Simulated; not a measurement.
A set of 12 reactions (ligand exchange), with CCSD(T)/CBS values in kJ/mol:

```json
{"reaction": "`N[Si](O)(Cl)Br` + H–F → `N[Si](O)(F)Br` + HCl", "ΔE": "-48.5"}
{"reaction": "`F[SiH2]N[SiH2][SiH3]` + `[SH][GeH3]` → `[SiH3][SiH2][S][GeH3]` + `N[SiH2]F`", "ΔE": "-18.0"}
{"reaction": "`[SiH3][SiH2][NH][GeH3]` + `C#CO` → `C#CO[SiH3]` + `[SiH3][NH][GeH3]`", "ΔE": "-92.0"}
{"reaction": "`[BH2][AlH][SbH2]` + `CCN` → `CC[NH][SbH2]` + `[BH2][AlH2]`", "ΔE": "89.4"}
{"reaction": "`[SiH3][SiH2][SiH2][GeH2][SiH2][SiH3]` + `OBCl` → `[SiH3][SiH2]OBCl` + `[SiH3][SiH2][SiH2][GeH3]`", "ΔE": "-39.7"}
{"reaction": "`CO[SiH](C)F` + H₂S → `CO[SiH](C)S` + H–F", "ΔE": "86.9"}
{"reaction": "`[CH3][Al-]1([Cl])[O]C=CC=[O+]1` + HCl → `[CH3][Al]([Cl])[Cl]` + `O=C/C=C\\O`", "ΔE": "99.4"}
{"reaction": "`BC[SiH2]N=C=C` + `[NH2][AlH2]` → `BC[SiH2][NH][AlH2]` + `C=C=N`", "ΔE": "9.0"}
{"reaction": "`F[SiH2]N[SiH2][SiH3]` + H₂Se → `[SiH3][SiH2][SeH]` + `N[SiH2]F`", "ΔE": "-16.7"}
{"reaction": "`CN(C)[SiH2]O` + `SS` → `O[SiH2]SS` + `CNC`", "ΔE": "-2.3"}
{"reaction": "`[CH3][Zn][PH2]` + H–F → `[CH3][Zn][F]` + PH₃", "ΔE": "-34.3"}
{"reaction": "`[OH][GeH]([GeH3])[GeH3]` + `OC[TeH]` → `[GeH3][O]C[TeH]` + `[OH][GeH2][GeH3]`", "ΔE": "17.1"}
```

Isolated molecules relaxed with PBE0-D4/def2-TZVP; ΔE leaves out vibrations. CCSD(T)/CBS is the MP2 limit (def2-TZVPP, def2-QZVPP) plus CCSD(T) − MP2 in def2-TZVPP, frozen cores. This one scheme is used for every species. DFT in def2-TZVPP. B3LYP here is the variant with VWN-RPA as its local correlation; programs differ in this. Elements past krypton have def2 core potentials. For Br, Ge, Sb, Se, Te outer-core shells are correlated without core-valence functions, which leaves a few kJ/mol of doubt a bond. Scalar relativity is left out up to krypton. Each species was taken in one conformer, which may not be the lowest.

(1) Give the mean, mean absolute and largest difference (level minus CCSD(T)/CBS, kJ/mol) for: PBE-D4, B3LYP-D4, ωB97X-V, ωB97M-V, PBE, r2SCAN, B3LYP, HF/def2-TZVPP, SCS-MP2/def2-TZVPP, CCSD/def2-TZVPP, CCSD(T)/def2-TZVPP, SCS-MP2/def2-QZVPP, HF/CBS(def2), CCSD/CBS(def2). (Estimate.)

The largest T1 diagnostic in the set is 0.018, for `O=C/C=C\O` (customary mark 0.02).

CCSD(T)/CBS is a level of theory with its own doubt, and the functionals carry their triple-zeta basis error, so these figures describe this set and don't rank the functionals.

Results:

(1) The calculation gave: 
| level | mean | mean absolute | largest |
| --- | --- | --- | --- |
| PBE-D4 | 2.7 | 10.6 | 26.6 |
| B3LYP-D4 | 0.6 | 3.2 | -6.9 |
| ωB97X-V | -0.9 | 3.8 | -9.6 |
| ωB97M-V | -0.1 | 2.0 | 5.1 |
| PBE | 1.1 | 9.4 | -25.5 |
| r2SCAN | 0.1 | 4.2 | 7.8 |
| B3LYP | -1.7 | 7.1 | -17.4 |
| HF/def2-TZVPP | -4.0 | 16.7 | -40.6 |
| SCS-MP2/def2-TZVPP | -2.8 | 6.7 | -13.9 |
| CCSD/def2-TZVPP | 0.1 | 5.2 | 8.7 |
| CCSD(T)/def2-TZVPP | 0.3 | 2.8 | -5.2 |
| SCS-MP2/def2-QZVPP | -3.3 | 6.1 | -14.4 |
| HF/CBS(def2) | -4.8 | 19.2 | -44.3 |
| CCSD/CBS(def2) | -0.2 | 2.5 | -5.7 |

Wall-clock times of runs on species here (2 to 20 atoms): PBE-D4/def2-TZVPP single point (43 runs), 0.2 to 15 s each on 2 to 8 threads, plus one NVIDIA H100 GPU for 3 of the runs; B3LYP-D4/def2-TZVPP single point (43 runs), 0.25 to 30 s each on 2 to 8 threads, plus one NVIDIA H100 GPU for 3 of the runs; wB97X-V/def2-TZVPP single point (43 runs), 0.4 to 42 s each on 2 to 8 threads, plus one NVIDIA H100 GPU for 3 of the runs; MP2/def2-QZVPP single point (30 runs), 3.8 to 41 s each on 2 to 8 threads, plus one NVIDIA H100 GPU for 5 of the runs; PBE0-D4/def2-TZVP relaxation (43 runs), 0.6 s to 1.7 min each on 2 to 8 threads, plus one NVIDIA H100 GPU for 5 of the runs; PBE0-D4/def2-TZVP vibrational analysis (33 runs), 1.2 s to 4 min each on 2 to 8 threads, plus one NVIDIA H100 GPU for 2 of the runs. They ran on various AMD EPYC, Arm Neoverse and Intel Xeon processors (where recorded). Some hosts and some GPUs were shared with other jobs. The program was a development build.
